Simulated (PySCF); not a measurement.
## Steps of a relaxation of [Ho(CO)]3+

[Ho(CO)]3+ (singlet in the valence; each metal's 4f electrons, 10 of them, lie in its core potential, out of spins and levels). PySCF 2.14.0, RKS PBE0, Ho lcecp-1-SVP with ECP56, C def2-SVP, O def2-SVP; non-relativistic Hamiltonian with scalar-relativistic core potentials where named; density fitting; no spin-orbit coupling. Origin of the start: template. Columns: position (Å) and force (eV/Å). Energies are counted from the last step; some of the 7 steps are shown. Forces carry noise of the integration grid, about 0.01 to 0.03 eV/Å.

Run from Python with OMP_NUM_THREADS=2. Where DIIS fails, smearing, a level shift and second-order steps follow.
It took 8.6 s on 2 threads of Arm Neoverse V1 (shared host), from the converged density of the start.

```xyz
3
step 0  E = 0.248 eV
Ho    0.0000    0.0000   -0.4364     0.00    0.00   -1.74
C     0.0000    0.0000    1.9142     0.00    0.00    6.66
O     0.0000    0.0000    3.0642     0.00    0.00   -4.92
```

```xyz
3
step 2  E = 0.063 eV
Ho    0.0000    0.0000   -0.4654     0.00    0.00   -1.05
C     0.0000    0.0000    1.9468     0.00    0.00    1.45
O     0.0000    0.0000    3.0605     0.00    0.00   -0.40
```

```xyz
3
step 4  E = 0.002 eV
Ho    0.0000    0.0000   -0.5317     0.00    0.00   -0.18
C     0.0000    0.0000    1.9815     0.00    0.00    0.14
O     0.0000    0.0000    3.0921     0.00    0.00    0.04
```

Q: Where does the relaxation end?

A: It converges at step 6 in C∞v:
```xyz
3
step 6  E = 0
Ho    0.0000    0.0000   -0.5494
C     0.0000    0.0000    1.9903
O     0.0000    0.0000    3.1011
```

Q: How did the contacts change?

A: 
```tsv
contact	start (Å)	end (Å)
Ho1–C2 (CO)	2.351	2.540
```


An lcecp potential fixes the number of 4f electrons, so in runs with it no electron can move into or out of that shell.
